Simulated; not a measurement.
Values are calculated unless marked as measured or tabulated.
All-electron atom: Cu IV in [Ne] 3s2 3p5.75 3d8 4d0.25 (fractional occupations, a model configuration).

Level of theory: non-relativistic Kohn-Sham, SOGGA, spin-polarised, spherical densities, point nucleus; open shells are filled with parallel spins first (a radial shooting solver on a logarithmic mesh with Libxc functionals).

Energy parts (eV):
| part | energy |
|---|---|
| total | -44500.352 |
| kinetic | 44470.406 |
| electron-nucleus | -105307.904 |
| Hartree | 18075.939 |
| exchange-correlation | -1738.793 |

Orbitals (lengths in bohr, moments of r in powers of bohr; r(max) is where P^2 peaks):
orbital	occ.	eigenvalue (eV)	r(max)
1s up	1	-8789.748	0.03491
1s down	1	-8789.596	0.03491
2s up	1	-1090.777	0.1999
2s down	1	-1089.252	0.1999
2p up	3	-962.8371	0.1596
2p down	3	-961.6245	0.1595
3s up	1	-161.3959	0.6196
3s down	1	-158.4912	0.6203
3p up	3	-121.3310	0.6191
3p down	2.75	-118.4653	0.6201
3d up	5	-53.5416	0.5819
3d down	3	-50.8083	0.5853
4d up	0.25	-16.2222	2.957

The highest occupied level is 4d up at -16.222 eV. The spin density at the nucleus is -0.555 e/bohr^3 (1s -0.181, 2s -1.178, 3s 0.803), a Fermi contact field of -29.1 T. The density falls to 0.001 e/bohr^3 at r = 3.00 bohr. The electron density at the nucleus is 1.661e+04 e/bohr^3. Virial ratio -V/T = 2.00067. Spin moment in Bohr magnetons: 2.5. Summed over all electrons, <r^2> = 15.62 bohr^2, which gives a Langevin (diamagnetic) susceptibility term of -12.4 x 10^-6 cm^3/mol.

Run on one thread of a shared host, so times are rough (Intel(R) Xeon(R) Platinum 8375C CPU @ 2.90GHz): 0.14 s of CPU time, 0.14 s wall, 15 iterations on 2476 mesh points.
